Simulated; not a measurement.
## Nudged elastic band run: BClH4OS

Input file:

```yaml
crystal:
  periodic: [false, false, false]
  atoms:
    - { symbol: B, position_ang: [-0.05128, -0.382903, 0.14376] }
    - { symbol: O, position_ang: [-0.464431, -0.870996, 1.330099] }
    - { symbol: H, position_ang: [-1.412301, -0.719681, 1.462278] }
    - { symbol: Cl, position_ang: [1.674558, -0.544528, -0.249339] }
    - { symbol: H, position_ang: [-0.776685, 0.104022, -0.665019] }
    - { symbol: S, position_ang: [0.426954, 2.669785, 1.544835] }
    - { symbol: H, position_ang: [1.305866, 2.742375, 0.522582] }
    - { symbol: H, position_ang: [1.202819, 1.809726, 2.236705] }
basis:
  gaussian: { orbitals: "6-31G*" }
hamiltonian:
  xc: b3lyp
  dispersion: d4
neb:
  order_check: false
  images: 7
  f_tol: 0.05
  max_iterations: 60
  final_atoms:
    - { symbol: B, position_ang: [0.1585635, 0.56151157, 0.15018058] }
    - { symbol: O, position_ang: [-0.02468863, -0.0801687, 1.76574059] }
    - { symbol: H, position_ang: [-0.60827714, -0.86206488, 1.76013852] }
    - { symbol: Cl, position_ang: [1.48511819, -0.48203424, -0.53027088] }
    - { symbol: H, position_ang: [-0.92249343, 0.37990462, -0.32607515] }
    - { symbol: S, position_ang: [0.48601922, 2.37821161, 0.46176601] }
    - { symbol: H, position_ang: [1.79793982, 2.28376224, 0.77157172] }
    - { symbol: H, position_ang: [-0.46668152, 0.62867778, 2.27284963] }
  initial_path:
    images:
      - { positions_ang: [[-0.05128, -0.382903, 0.14376], [-0.464431, -0.870996, 1.330099], [-1.412301, -0.719681, 1.462278], [1.674558, -0.544528, -0.249339], [-0.776685, 0.104022, -0.665019], [0.426954, 2.669785, 1.544835], [1.305866, 2.742375, 0.522582], [1.202819, 1.809726, 2.236705]] }
      - { positions_ang: [[-0.01257363, -0.30005748, 0.11196975], [-0.37799146, -0.63823421, 1.43731058], [-1.32487825, -0.59212913, 1.59579114], [1.71063584, -0.43155298, -0.36235917], [-0.79340824, 0.05285187, -0.67428398], [0.43862711, 2.50692285, 1.31583984], [1.32872452, 2.5659217, 0.81212929], [0.93636411, 1.64407738, 2.08950355]] }
      - { positions_ang: [[0.02613274, -0.21721197, 0.0801795], [-0.29155193, -0.40547241, 1.54452216], [-1.23745549, -0.46457726, 1.72930428], [1.74671368, -0.31857796, -0.47537934], [-0.81013148, 0.00168173, -0.68354896], [0.45030023, 2.3440607, 1.08684468], [1.35158304, 2.38946841, 1.10167657], [0.66990921, 1.47842876, 1.9423021]] }
      - { positions_ang: [[0.06483911, -0.13436645, 0.04838925], [-0.20511239, -0.17271062, 1.65173373], [-1.15003274, -0.33702539, 1.86281741], [1.78279152, -0.20560293, -0.58839951], [-0.82685472, -0.0494884, -0.69281393], [0.46197334, 2.18119856, 0.85784953], [1.37444156, 2.21301511, 1.39122386], [0.40345432, 1.31278013, 1.79510066]] }
      - { positions_ang: [[0.10354548, -0.05152093, 0.016599], [-0.11867286, 0.06005117, 1.75894531], [-1.06260999, -0.20947352, 1.99633055], [1.81886937, -0.09262791, -0.70141967], [-0.84357796, -0.10065854, -0.70207891], [0.47364646, 2.01833641, 0.62885437], [1.39730008, 2.03656181, 1.68077115], [0.13699942, 1.14713151, 1.64789921]] }
      - { positions_ang: [[0.11729998, 0.10173719, 0.04999439], [-0.0951768, 0.0249962, 1.76064413], [-0.94902678, -0.37262136, 1.93728254], [1.73543157, -0.1899795, -0.65863248], [-0.86330683, 0.01948225, -0.60807797], [0.47673965, 2.10830521, 0.58708228], [1.49746002, 2.09836192, 1.45347129], [-0.01392081, 1.01751808, 1.80413681]] }
      - { positions_ang: [[0.13105449, 0.25499532, 0.08338979], [-0.07168075, -0.01005877, 1.76234295], [-0.83544357, -0.5357692, 1.87823453], [1.65199378, -0.28733108, -0.61584528], [-0.8830357, 0.13962304, -0.51407703], [0.47983284, 2.19827401, 0.54531019], [1.59761995, 2.16016203, 1.22617143], [-0.16484105, 0.88790464, 1.96037442]] }
      - { positions_ang: [[0.14480899, 0.40825345, 0.11678518], [-0.04818469, -0.04511373, 1.76404177], [-0.72186035, -0.69891704, 1.81918652], [1.56855598, -0.38468266, -0.57305808], [-0.90276456, 0.25976383, -0.42007609], [0.48292603, 2.28824281, 0.5035381], [1.69777989, 2.22196213, 0.99887157], [-0.31576128, 0.75829121, 2.11661202]] }
      - { positions_ang: [[0.1585635, 0.56151157, 0.15018058], [-0.02468863, -0.0801687, 1.76574059], [-0.60827714, -0.86206488, 1.76013852], [1.48511819, -0.48203424, -0.53027088], [-0.92249343, 0.37990462, -0.32607515], [0.48601922, 2.37821161, 0.46176601], [1.79793982, 2.28376224, 0.77157172], [-0.46668152, 0.62867778, 2.27284963]] }
```

Command:

```bash
$ dft run input.yaml --threads 1 --pin off --max-ram 2048MiB --backend cpu --events-out ev --progress --plain --runs-dir out
```

Output, in part (warnings, iteration lines, the closing report on the highest movable image, with atoms numbered from 0):

```
NEB end point (image 0): max|allowed force component| = 2.422e-2 eV/Å (the criterion of neb.relax_end_points is 1.000e-2)
NEB end point (image 8): max|allowed force component| = 1.104e-2 eV/Å (the criterion of neb.relax_end_points is 1.000e-2)
NEB iter   1: max|band force component| = 4.360e1 eV/Å  barrier→ = 7.5810 eV  barrier← = 7.0050 eV  Δτ_max = 0.1985 Å  (224 SCF iters)
NEB iter   2: max|band force component| = 9.124e0 eV/Å  barrier→ = 2.2338 eV  barrier← = 1.6578 eV  Δτ_max = 0.2000 Å  (210 SCF iters)
NEB iter   3: max|band force component| = 4.457e0 eV/Å  barrier→ = 1.7869 eV  barrier← = 1.2108 eV  Δτ_max = 0.1987 Å  (198 SCF iters)
NEB iter   4: max|band force component| = 2.767e0 eV/Å  barrier→ = 1.3488 eV  barrier← = 0.7728 eV  Δτ_max = 0.2000 Å  (206 SCF iters)
NEB iter   5: max|band force component| = 1.607e0 eV/Å  barrier→ = 1.4255 eV  barrier← = 0.8494 eV  Δτ_max = 0.1964 Å  (197 SCF iters)
NEB iter   6: max|band force component| = 3.774e0 eV/Å  barrier→ = 1.6310 eV  barrier← = 1.0549 eV  Δτ_max = 0.1019 Å  (194 SCF iters)
NEB iter   7: max|band force component| = 1.691e0 eV/Å  barrier→ = 1.5424 eV  barrier← = 0.9663 eV  Δτ_max = 0.1589 Å  (197 SCF iters)
NEB iter   8: max|band force component| = 1.145e0 eV/Å  barrier→ = 1.4456 eV  barrier← = 0.8695 eV  Δτ_max = 0.0955 Å  (195 SCF iters)
NEB iter   9: max|band force component| = 5.988e-1 eV/Å  barrier→ = 1.3695 eV  barrier← = 0.7935 eV  Δτ_max = 0.2000 Å  (191 SCF iters)
NEB iter  10: max|band force component| = 1.327e0 eV/Å  barrier→ = 1.1999 eV  barrier← = 0.6239 eV  Δτ_max = 0.1007 Å  (191 SCF iters)
NEB iter  11: max|band force component| = 6.373e-1 eV/Å  barrier→ = 1.0638 eV  barrier← = 0.4878 eV  Δτ_max = 0.0933 Å  (187 SCF iters)
NEB iter  12: max|band force component| = 9.783e-1 eV/Å  barrier→ = 0.9302 eV  barrier← = 0.3541 eV  CI = image 5  Δτ_max = 0.2000 Å  (186 SCF iters)
NEB iter  13: max|band force component| = 6.799e-1 eV/Å  barrier→ = 1.2633 eV  barrier← = 0.6872 eV  CI = image 5  Δτ_max = 0.1253 Å  (197 SCF iters)
NEB iter  14: max|band force component| = 7.952e-1 eV/Å  barrier→ = 1.2575 eV  barrier← = 0.6814 eV  CI = image 5  Δτ_max = 0.0633 Å  (196 SCF iters)
NEB iter  15: max|band force component| = 3.889e-1 eV/Å  barrier→ = 1.2219 eV  barrier← = 0.6459 eV  CI = image 5  Δτ_max = 0.0479 Å  (194 SCF iters)
NEB iter  16: max|band force component| = 2.218e-1 eV/Å  barrier→ = 1.2145 eV  barrier← = 0.6385 eV  CI = image 5  Δτ_max = 0.0173 Å  (182 SCF iters)
NEB iter  17: max|band force component| = 1.113e-1 eV/Å  barrier→ = 1.2124 eV  barrier← = 0.6364 eV  CI = image 5  Δτ_max = 0.0139 Å  (169 SCF iters)
NEB iter  18: max|band force component| = 5.393e-2 eV/Å  barrier→ = 1.2120 eV  barrier← = 0.6359 eV  CI = image 5  Δτ_max = 0.0157 Å  (156 SCF iters)
NEB iter  19: max|band force component| = 1.144e-1 eV/Å  barrier→ = 1.2116 eV  barrier← = 0.6356 eV  CI = image 5  Δτ_max = 0.0079 Å  (156 SCF iters)
NEB iter  20: max|band force component| = 1.677e-2 eV/Å  barrier→ = 1.2115 eV  barrier← = 0.6355 eV  CI = image 5  Δτ_max = 0.0000 Å  (337 SCF iters)
Total energy: -26147.70505734 eV, -960.9104373063 hartree
Atom 0 at     0.156771     0.251698     0.199729 Å, force     0.014179    -0.009379    -0.004588 eV/Å
Atom 1 at    -0.092884    -0.189040     1.641954 Å, force    -0.006707    -0.004075    -0.003710 eV/Å
Atom 2 at    -0.979839    -0.576869     1.735932 Å, force     0.003190    -0.006446     0.000365 eV/Å
Atom 3 at     1.695788    -0.424233    -0.473851 Å, force    -0.007028     0.001726     0.003300 eV/Å
Atom 4 at    -0.804070     0.184405    -0.503592 Å, force    -0.004764     0.002645     0.001320 eV/Å
Atom 5 at     0.332503     2.241470     0.792946 Å, force    -0.001664     0.004509    -0.001033 eV/Å
Atom 6 at     1.650205     2.212219     1.088323 Å, force     0.000751    -0.000967     0.001846 eV/Å
Atom 7 at    -0.052973     1.108150     1.844460 Å, force     0.002043     0.011986     0.002501 eV/Å
Dipole moment:    -0.417778     0.126264     0.487173 e Å
```

The forces met the threshold. A vibrational analysis at the climbing image gives one clearly imaginary mode, 1263i cm⁻¹: a first-order saddle point. The orbitals stay closed-shell, which can raise the energy where a bond breaks towards radicals; this wasn't checked here.

Final band (atoms are numbered from 1 in the order of the input):

```tsv
image	path coordinate (Å)	energy (kJ/mol)	S6–H8 (Å)	B1–S6 (Å)	O2–H8 (Å)
0	0.00	0.0	1.35	3.39	3.28
1	0.59	0.2	1.35	3.48	3.02
2	1.18	1.2	1.35	3.46	2.75
3	1.77	7.1	1.35	3.15	2.43
4	2.37	43.9	1.36	2.57	1.93
5	2.96	116.9	1.59	2.08	1.31
6	3.40	69.4	2.09	1.94	1.01
7	3.85	56.2	2.53	1.88	0.98
8	4.29	55.6	2.69	1.87	0.98
```

Run time: 7.7 min on 1 thread of Arm Neoverse V1 (shared host), peak memory 0.17 GiB.
